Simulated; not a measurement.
Two isomers of CH5B2F: A = `BB(C)F`, B = `CBBF`.

Computed with an electronic-structure code on PBE0-D4/def2-TZVP structures; ΔE is electronic, products minus reactants. CCSD(T)/CBS is the MP2 limit (def2-TZVPP, def2-QZVPP) plus CCSD(T) − MP2 in def2-TZVPP, frozen cores. Functionals use def2-TZVPP. B3LYP here is the variant with VWN-RPA as its local correlation; programs differ in this. One conformer a species, not always the lowest.

Q: Which isomer does CCSD(T)/CBS put lower? Give the gap. (An estimate is asked.)

A: Computed: A, by 1.7 kcal/mol.

Q: Give E(B) − E(A) in kcal/mol with BLYP-D4, r2SCAN-D4, B3LYP, CCSD(T)/def2-TZVPP, CCSD/def2-TZVPP, ωB97M-V, PBE0-D4. (An estimate is asked.)

A: the program gave: BLYP-D4 1.4, r2SCAN-D4 1.8, B3LYP 1.4, CCSD(T)/def2-TZVPP 1.8, CCSD/def2-TZVPP 1.9, ωB97M-V 1.8, PBE0-D4 1.5. None reverses the order clearly.

Q: Does the order hold for the free energy at 298.15 K (harmonic terms from PBE0-D4)? (Estimate.)

A: The calculation gave: Yes: G(B) − G(A) = +2.4 kcal/mol, for one conformer each. Modes under 60 cm⁻¹, often nearly free rotors, make the harmonic entropy too high.

Largest T1 diagnostic: 0.012.

Leaving LDA and LC-ωPBE aside and taking each functional with its dispersion term where it has one, the values, not all of them listed here, spread over 0.9 kcal/mol, from PBE-D4 to B97M-V.

Wall times of runs on species here (9 atoms): BLYP-D4/def2-TZVPP single point (2 runs), 1.6 s each; PBE0-D4/def2-TZVPP single point (2 runs), 1.8 to 2 s each; MP2/def2-QZVPP single point (2 runs), 12 to 14 s each; PBE0-D4/def2-TZVP vibrational analysis (2 runs), 72 to 75 s each. They ran on 2 threads of AMD EPYC 7B13 or Arm Neoverse V2. The hosts were shared, so the times are rough. The program was a development build.
